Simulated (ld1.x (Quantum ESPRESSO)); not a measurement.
**Pseudopotential generation for astatine (At): TM, LDA (PZ), scalar-relativistic.**

* Element: astatine
* Generator: ld1.x (Quantum ESPRESSO) 7.5
* Type: norm-conserving Troullier–Martins (Kleinman–Bylander form)
* Functional: LDA (PZ)
* Relativity: scalar-relativistic
* Frozen core: [Xe]
* Valence charge: 31
* Reference configuration: 4f14 5d10 6s2 6p4.5 (charge +0.5)
* Partial waves: 6s (bound): rc 1.70 bohr; 5d (bound): rc 1.45 bohr; 4f (bound): rc 0.65 bohr; 6p (bound): rc 2.10 bohr
* Local potential: the p channel
* Core correction: Bessel-smoothed model core inside 0.35 bohr

Q: Does this generation succeed?

A: No. ld1.x (Quantum ESPRESSO) 7.5 stopped with "run_pseudo: Errors in PS-KS equation": the pseudo-atom solver did not find the valence states with the expected number of nodes, which is the usual sign of a ghost state. Before that it printed "Warning: n=4, l=3 expected 0 nodes, found 1".

The run behind this lasted 0.7 s of wall time on one thread (processor not recorded).
